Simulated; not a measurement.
**Energy profile**

The step: CH₃ClFGa ([CH3][Ga]([F])[Cl]) + H₂ → CH₄ClGa ([CH3][GaH][Cl]) + HF; bonds formed: Ga1–H6, F2–H5; bonds broken: Ga1–F2, H5–H6 (atoms numbered as in the saddle structure below).

```
9
angstrom
Ga -0.4645 0.2424 -0.3330
F 0.2092 2.0826 0.0647
C 0.3410 -1.1239 0.7856
Cl -2.5320 0.3984 -0.8543
H 0.5046 1.6646 -0.9962
H 0.4753 0.8908 -1.6826
H 1.4178 -0.9695 0.8566
H -0.0946 -1.0713 1.7849
H 0.1430 -2.1142 0.3741
```

Electronic energies by CCSD(T) at an estimated basis limit (MP2 extrapolated from triple and quadruple zeta, plus CCSD(T) − MP2 in triple zeta), on PBE0-D4/def2-TZVP structures; CH₅ClFGa, closed shell; no counterpoise correction. Program: an electronic-structure code. Basis: def2-TZVPP and def2-QZVPP. Cores are frozen in the correlated methods. Filled d shells of the heavier atoms are correlated. The def2 sets are not built for correlating such inner shells, so the correlated values are less sure here. Extrapolation: Hartree–Fock as exp(−7.88 √X), correlation as X^−2.97.

Give the profile in kcal/mol, counted from the separated reactants. (An estimate is asked for; the value comes from the calculation.)

The calculation gives:
```tsv
point	kcal/mol
separated: CH₃ClFGa (linked as [CH3][Ga]([F])[Cl]; Ga1, F2, C3, Cl4, H7, H8, H9; singlet) + H₂ (H5, H6; singlet)	0.00
start structure	-1.71
saddle	25.74
end structure	7.95
separated: CH₄ClGa (linked as [CH3][GaH][Cl]; Ga1, C3, Cl4, H6, H7, H8, H9; singlet) + HF (F2, H5; singlet)	17.04
```

T1 diagnostic: at most 0.013.

For scale, one of the runs: CCSD(T)/def2-TZVPP, 222 basis functions, launched by `dft run in.yaml --threads 4 --pin off --events-out ev --progress --plain --max-ram 9574MiB`. Hardware: 4 CPU threads of an Arm Neoverse V2, shared host. Wall time 100 s; peak host memory 3.5 GiB.
